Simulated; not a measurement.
`[F][Zn][O][SiH3]` + `FC[SiH2]S` → `F[CH2][Zn][F]` + `[SiH3]O[SiH2]S`  (redistribution)

Computed with an electronic-structure code on PBE0-D4/def2-TZVP structures; ΔE is electronic, products minus reactants. CCSD(T)/CBS adds triple-zeta CCSD(T) − MP2 to the extrapolated MP2 energy (def2 sets, frozen cores). Functionals use def2-TZVPP. B3LYP here is the variant with VWN-RPA as its local correlation; programs differ in this. Scalar relativity is left out up to krypton. One conformer a species, not always the lowest.

| level | ΔE (kcal/mol) |
| --- | --- |
| B97M-V | -14.5 |
| B3LYP-D4 | -15.8 |
| revPBE | -14.2 |
| BLYP | -15.6 |
| BHLYP | -14.3 |
| CCSD(T)/def2-SVP | -7.3 |
| CCSD/def2-TZVPP | -12.5 |
| CCSD(T)/def2-TZVPP | -12.7 |

(1) What does CCSD(T)/CBS give? (Estimate.)

Largest T1 diagnostic among the species: 0.017.

Answers

(1) The program gave: -12.8 kcal/mol. The listed levels differ from it by -1.7, -3.0, -1.4, -2.8, -1.5, 5.5, 0.3, 0.1 kcal/mol.

At CCSD(T), def2-SVP lies +5.5 kcal/mol from the extrapolated value and def2-TZVPP +0.1 kcal/mol. Leaving LDA and LC-ωPBE aside and taking each functional with its dispersion term where it has one, the values, not all of them listed here, spread over 3.4 kcal/mol, from BLYP-D4 to PBE-QIDH. LDA lies −1.2 kcal/mol from PBE without D4. From BLYP to BHLYP (50 % exact exchange), in def2-TZVPP and without D4, ΔE moves by +1.3 kcal/mol.

Wall-clock times of runs on species here (6 to 10 atoms): BLYP-D4/def2-TZVPP single point (4 runs), 1.7 to 2.8 s each on 2 to 4 threads; CCSD(T)/def2-TZVPP single point (2 runs), 84 s to 4.1 min each on 2 threads. They ran on various Arm Neoverse and Intel Xeon processors (where recorded). Some hosts were shared, and the program was a development build.
